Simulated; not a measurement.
Cl2+, 15 electrons, occupied as [Ne] 3s2 3p3.

Method: non-relativistic Kohn-Sham, SCAN, spin-unpolarised, spherical densities, point nucleus; meta-GGA in the generalised Kohn-Sham scheme; computed with a radial shooting solver on a logarithmic mesh with Libxc functionals.

Energy parts (Ry):
total: -917.41668
kinetic: 916.41363
electron-nucleus: -2153.64040
Hartree: 374.58236
exchange-correlation: -54.77228

Orbitals (lengths in bohr, moments of r in powers of bohr):
1s: occ. 2; eigenvalue (Ry) -204.6027; <r^4> 0.0003259
2s: occ. 2; eigenvalue (Ry) -20.89700; <r^4> 0.09864
2p: occ. 6; eigenvalue (Ry) -16.38058; <r^4> 0.08973
3s: occ. 2; eigenvalue (Ry) -3.35392; <r^4> 9.353
3p: occ. 3; eigenvalue (Ry) -2.34513; <r^4> 14.96

The highest occupied level is 3p at -31.907 eV. Summed over all electrons, <r^2> = 15.54 bohr^2, which gives a Langevin (diamagnetic) susceptibility term of -12.3 x 10^-6 cm^3/mol. The electron density at the nucleus is 3224 e/bohr^3. For comparison, the ionisation energy in NIST's Atomic Spectra Database is 39.8 eV (semi-empirical). In exact Kohn-Sham theory the highest level is minus the ionisation energy, but local and semilocal functionals leave it too shallow, through self-interaction and a potential that decays too fast; potentials with the right tail come closer. Virial ratio -V/T = 2.00109. The density falls to 0.001 e/bohr^3 at r = 3.29 bohr.

Beside tabulated values, note that spin-unpolarised runs miss the spin-polarisation part of the exchange energy of open shells.

Empty levels of this run are not shown, since the potential may be unsettled where no density lies.

Timing: the calculation behind this took 0.07 s (wall time) on one thread (processor not recorded).
